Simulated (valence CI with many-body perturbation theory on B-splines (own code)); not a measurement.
Forbidden lines of Cn⁷⁺

Level of theory: relativistic CI+MBPT: five valence electrons over a frozen Dirac-Fock core [Rn] 5f14, a basis of 7 s, 7 p, 8 d, 6 f, 4 g, 1 h functions for each j, with the one-electron correlation potential Σ1, the two-electron term Σ2, the three-electron term Σ3, Breit, model QED; selected CI, second order for the rest, scaled by the run's own slope (own B-spline code, finite nucleus).

No measured spectrum was set against this ion. As an estimate, terms of the open shell hold to 2 to 4 % of their energy, and close levels can change places; different configurations can be misplaced against each other by 1,000 to 8,000 cm⁻¹. Core correlation moves these levels by up to 12000 cm⁻¹, and in measured spectra 5 to 20 % of such shifts remained as error; rates that hang on mixing are uncertain with them. Among the levels kept, up to 930 cm⁻¹ of a level comes from second order outside the variational space, and about a tenth of that is noise between levels of different J, which matters for small intervals. Only levels of the ground parity were solved; by the run's estimate the other parity begins above the list, which can be wrong where configurations are misplaced. The start configuration was taken from a lighter ion of the sequence.

Lines 51 to 100 of 120 in falling wavelength, among levels below 16.751 eV, chosen from the decays that carry over 1 % of a level's rate. Wavelengths and rates use the calculated energies, so an error of 2000 cm⁻¹ moves a line at 287.5 nm by 5.8 % and its rate by three times that or more. Electric multipoles are in the length gauge, E1 and E2 with the static RPA response of the core. Weak lines are less certain than strong ones. Lines between different terms over intervals too small for the method are left out, as are lines whose strength nearly cancels.

Levels are named by their leading jj configuration (3d3/2^4 stands for four electrons in 3d with j = 3/2), which in mixed levels can hold well under half, so a name can repeat and another be missing. Letters in brackets count levels of one name in rising energy.

```
λ vac (nm)                         Upper                        Lower  Type   A (s⁻¹)  Branch %
     287.5   (6d3/2^2 6d5/2^3) J=5/2 [a]  (6d3/2^3 6d5/2^2) J=5/2 [a]    M1  1.31e+03      89.3
     285.4   (6d3/2^3 6d5/2^2) J=7/2 [a]        (6d3/2^4 6d5/2) J=5/2    M1  2.97e+02      93.9
     282.5      (6d3/2^2 6d5/2^3) J=13/2     (6d3/2^3 6d5/2^2) J=11/2    M1  1.12e+02      98.1
     281.1   (6d3/2^3 6d5/2^2) J=3/2 [a]        (6d3/2^4 6d5/2) J=5/2    M1  7.90e+02      99.9
     281.0     (6d3/2 6d5/2^4) J=5/2 [a]  (6d3/2^2 6d5/2^3) J=7/2 [a]    M1  3.21e+02      14.9
     280.4   (6d3/2^2 6d5/2^3) J=3/2 [a]  (6d3/2^3 6d5/2^2) J=3/2 [a]    M1  6.61e+02      43.6
     278.4   (6d3/2^2 6d5/2^3) J=3/2 [b]  (6d3/2^3 6d5/2^2) J=7/2 [b]    E2  6.21e+00       1.3
     272.0   (6d3/2^2 6d5/2^3) J=5/2 [b]  (6d3/2^3 6d5/2^2) J=3/2 [a]    M1  1.16e+02      15.1
     268.1   (6d3/2^2 6d5/2^3) J=5/2 [b]  (6d3/2^3 6d5/2^2) J=7/2 [a]    M1  2.25e+02      29.3
     267.4   (6d3/2^2 6d5/2^3) J=7/2 [b]  (6d3/2^3 6d5/2^2) J=5/2 [b]    M1  2.86e+00       1.0
     262.8   (6d3/2^2 6d5/2^3) J=7/2 [b]      (6d3/2^3 6d5/2^2) J=9/2    M1  1.98e+02      70.1
     259.9  (6d3/2^3 6d5/2 7s) J=5/2 [a]  (6d3/2^2 6d5/2^3) J=5/2 [a]    M1  3.98e+02      31.6
     257.6   (6d3/2^2 6d5/2^3) J=7/2 [c]  (6d3/2^3 6d5/2^2) J=7/2 [b]    M1  2.79e+02      45.2
     256.5   (6d3/2^2 6d5/2^3) J=9/2 [b]      (6d3/2^3 6d5/2^2) J=9/2    M1  6.46e+02      55.1
     256.0   (6d3/2^2 6d5/2^3) J=5/2 [c]  (6d3/2^3 6d5/2^2) J=5/2 [b]    M1  3.05e+01       2.9
     255.5  (6d3/2^3 6d5/2 7s) J=5/2 [a]  (6d3/2^3 6d5/2^2) J=3/2 [b]    M1  3.21e+01       2.6
     243.5       (6d3/2^3 6d5/2^2) J=9/2        (6d3/2^4 6d5/2) J=5/2    E2  1.07e+00      26.0
     242.1   (6d3/2^2 6d5/2^3) J=7/2 [a]  (6d3/2^3 6d5/2^2) J=5/2 [a]    M1  1.62e+02      23.1
     241.5       (6d3/2^3 6d5/2^2) J=1/2        (6d3/2^4 6d5/2) J=5/2    E2  1.73e+00      23.4
     239.8   (6d3/2^2 6d5/2^3) J=9/2 [b]     (6d3/2^3 6d5/2^2) J=11/2    M1  2.03e+02      17.3
     239.7   (6d3/2^3 6d5/2^2) J=5/2 [b]        (6d3/2^4 6d5/2) J=5/2    E2  5.95e+00       6.4
     239.7   (6d3/2^3 6d5/2^2) J=5/2 [b]        (6d3/2^4 6d5/2) J=5/2    M1  5.51e+00       5.9
     237.5     (6d3/2 6d5/2^4) J=5/2 [a]  (6d3/2^2 6d5/2^3) J=5/2 [a]    M1  1.31e+03      60.7
     236.8   (6d3/2^2 6d5/2^3) J=3/2 [b]  (6d3/2^3 6d5/2^2) J=5/2 [b]    M1  1.12e+02      22.7
     235.1   (6d3/2^2 6d5/2^3) J=3/2 [b]      (6d3/2^3 6d5/2^2) J=1/2    M1  1.19e+02      24.1
     226.9   (6d3/2^2 6d5/2^3) J=7/2 [b]  (6d3/2^3 6d5/2^2) J=7/2 [a]    M1  8.97e+00       3.2
     226.6   (6d3/2^2 6d5/2^3) J=1/2 [b]      (6d3/2^3 6d5/2^2) J=1/2    M1  3.43e+02      31.1
     222.2   (6d3/2^2 6d5/2^3) J=9/2 [b]  (6d3/2^3 6d5/2^2) J=7/2 [a]    M1  2.25e+02      19.2
     221.6   (6d3/2^2 6d5/2^3) J=7/2 [c]  (6d3/2^3 6d5/2^2) J=5/2 [b]    M1  1.34e+02      21.7
     221.2   (6d3/2^2 6d5/2^3) J=5/2 [c]  (6d3/2^3 6d5/2^2) J=3/2 [a]    M1  1.39e+02      13.4
     218.6   (6d3/2^2 6d5/2^3) J=5/2 [c]  (6d3/2^3 6d5/2^2) J=7/2 [a]    M1  4.46e+02      43.1
     218.5   (6d3/2^2 6d5/2^3) J=7/2 [c]      (6d3/2^3 6d5/2^2) J=9/2    M1  1.69e+02      27.4
     218.4  (6d3/2^3 6d5/2 7s) J=3/2 [a]      (6d3/2^3 6d5/2^2) J=1/2    M1  6.39e+01       6.9
     215.0   (6d3/2^2 6d5/2^3) J=9/2 [c]  (6d3/2^3 6d5/2^2) J=7/2 [b]    M1  2.02e+02      42.3
     209.6   (6d3/2^2 6d5/2^3) J=3/2 [a]  (6d3/2^3 6d5/2^2) J=5/2 [a]    M1  5.08e+02      33.5
     208.2   (6d3/2^3 6d5/2^2) J=7/2 [b]        (6d3/2^4 6d5/2) J=5/2    M1  1.71e+01      65.8
     206.8   (6d3/2^2 6d5/2^3) J=3/2 [b]  (6d3/2^3 6d5/2^2) J=3/2 [a]    M1  1.64e+02      33.3
     200.1   (6d3/2^2 6d5/2^3) J=1/2 [b]  (6d3/2^3 6d5/2^2) J=3/2 [a]    M1  6.59e+02      59.6
     193.7  (6d3/2^3 6d5/2 7s) J=3/2 [a]  (6d3/2^3 6d5/2^2) J=3/2 [a]    M1  5.30e+01       5.7
     191.7  (6d3/2^3 6d5/2 7s) J=3/2 [a]  (6d3/2^3 6d5/2^2) J=7/2 [a]    E2  1.62e+01       1.8
     181.6  (6d3/2^3 6d5/2 7s) J=5/2 [a]  (6d3/2^3 6d5/2^2) J=5/2 [b]    M1  3.79e+01       3.0
     179.9   (6d3/2^2 6d5/2^3) J=7/2 [b]  (6d3/2^3 6d5/2^2) J=5/2 [a]    M1  5.35e+00       1.9
     178.0   (6d3/2^2 6d5/2^3) J=9/2 [c]     (6d3/2^3 6d5/2^2) J=11/2    M1  9.07e+01      19.0
     178.0   (6d3/2^2 6d5/2^3) J=9/2 [c]     (6d3/2^3 6d5/2^2) J=11/2    E2  6.29e+00       1.3
     173.5   (6d3/2^3 6d5/2^2) J=3/2 [b]        (6d3/2^4 6d5/2) J=5/2    M1  1.08e+02      59.5
     173.5   (6d3/2^3 6d5/2^2) J=3/2 [b]        (6d3/2^4 6d5/2) J=5/2    E2  1.00e+01       5.5
     171.5   (6d3/2^2 6d5/2^3) J=5/2 [a]        (6d3/2^4 6d5/2) J=5/2    M1  4.97e+01       3.4
     168.1   (6d3/2^2 6d5/2^3) J=9/2 [c]  (6d3/2^3 6d5/2^2) J=7/2 [a]    M1  3.04e+01       6.4
     168.1   (6d3/2^2 6d5/2^3) J=9/2 [c]  (6d3/2^3 6d5/2^2) J=7/2 [a]    E2  5.31e+00       1.1
     165.5   (6d3/2^2 6d5/2^3) J=3/2 [b]  (6d3/2^3 6d5/2^2) J=5/2 [a]    M1  3.23e+01       6.6
```

The run behind this took 11 min of wall time on one thread of Intel Xeon at 2.3 GHz. The host was shared with other jobs.
